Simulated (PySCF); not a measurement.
Isomers of C3H8GeSi. The calculation used PBE0-D3(BJ)/def2-SVP geometry optimisation, gas phase in PySCF 2.14.0. Energies are electronic, without zero-point or thermal terms, for one conformer each. No frequencies were run at this level. Point groups hold within 0.08 Å.

Problem. Rank from lowest to highest electronic energy at this level (kJ/mol).
A. `CC#C[SiH2][GeH3]`
B. `C#[C][Ge@H]([CH3])[SiH3]`

Solution. A (0.0), B (29.9).

As drawn, the lower has an Si–C bond, which the higher lacks.

```csv
SMILES,E (Eh),E rel (kJ/mol),dipole (D),point group,"A, B, C (MHz)"
CC#C[SiH2][GeH3],-2484.60897,0.0,1.71,near Cs,"5498, 840.2, 745.4"
C#[C][Ge@H]([CH3])[SiH3],-2484.59759,29.9,0.75,C1,"3029, 1906, 1342"
```

Problem. How do the relative energies change in single points at PBE/pcSseg-2 (no added dispersion term) on the same geometries?

Solution. 
```
                  SMILES  PBE0-D3(BJ)/def2-SVP (kJ/mol)  PBE/pcSseg-2 (kJ/mol)  shift
        CC#C[SiH2][GeH3]                            0.0                    0.0    0.0
C#[C][Ge@H]([CH3])[SiH3]                           29.9                   27.8   -2.1
```

Each column counts from its own lowest isomer. The order is unchanged; the largest shift is 2.1 kJ/mol.

Wall-clock times with 13 atoms in the input: PBE0-D3(BJ)/def2-SVP geometry optimisation (2 runs), 28 to 59 s each; PBE/pcSseg-2 NMR shielding (2 runs), 62 to 67 s each. They ran on one thread of Arm Neoverse V1. Each time covers all that its run computed. The hosts were shared with other jobs, which can slow a run.
